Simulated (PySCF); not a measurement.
## Ra⁺: excitation energy

Ra⁺ [Rn] 7s1 (2S) → Ra⁺ [Rn] 6d1 (2D), as a difference of total energies. Calculation: PySCF 2.14, in cc-pVQZ-X2C; scalar relativity by spin-free X2C-1e. The calculations carry no spin-orbit coupling.

```json
{"method": "UHF", "excitation energy (eV)": "1.604", "error (eV)": "-0.018"}
{"method": "LDA", "excitation energy (eV)": "1.541", "error (eV)": "-0.081"}
{"method": "PBE", "excitation energy (eV)": "1.376", "error (eV)": "-0.246"}
{"method": "PBE0", "excitation energy (eV)": "1.365", "error (eV)": "-0.257"}
{"method": "r2SCAN", "excitation energy (eV)": "1.241", "error (eV)": "-0.381"}
```

Reference: 1.622 eV (measured; NIST levels, between the centres of gravity of the two terms).
